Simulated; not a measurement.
Ionisation of neutral polonium, [Hg] 6p4, to [Hg] 6p3 as the strength of local exchange is varied. Calculated with a radial shooting solver on a logarithmic mesh with Libxc functionals: scalar-relativistic Kohn-Sham, Slater X-alpha exchange (alpha = 2/3 is LDA exchange), no correlation, spin-polarised, spherical densities, finite nucleus; open shells are filled with parallel spins first (spin-orbit coupling, left out, can overturn this in heavy ions); Fermi nuclear charge, rms radius 5.5628 fm.

\begin{tabular}{lrrrrr}
alpha & E(Po) (hartree) & exchange (hartree) & IE (eV) & -e of the level emptied (eV) & <r> of it (bohr) \\ \hline
0.596 & -22124.2192 & -341.0259 & 6.617 & 3.498 (6p) & 2.963 \\
0.622 & -22139.1971 & -356.1507 & 6.783 & 3.652 (6p) & 2.939 \\
0.667 & -22165.1451 & -382.3771 & 7.077 & 3.926 (6p) & 2.900 \\
0.676 & -22170.3385 & -387.6298 & 7.136 & 3.982 (6p) & 2.892 \\
0.757 & -22217.1349 & -435.0155 & 7.685 & 4.500 (6p) & 2.825 \\
0.792 & -22237.3870 & -455.5527 & 7.928 & 4.733 (6p) & 2.798 \\
0.807 & -22246.0722 & -464.3658 & 8.034 & 4.834 (6p) & 2.786 \\
0.981 & -22347.0742 & -567.0991 & 9.316 & 6.075 (6p) & 2.661 \\
\end{tabular}

NIST Atomic Spectra Database: 8.418 eV (measured). The Delta-SCF value meets it near alpha = 0.86. Open shells are spherical and high-spin; term and fine-structure splittings are not resolved. Spin-orbit splitting is averaged out at the scalar-relativistic level.

Cost: 16 timed runs behind this took 0.22 to 0.25 s of wall time each (median 0.24 s), on one thread (processor not recorded).
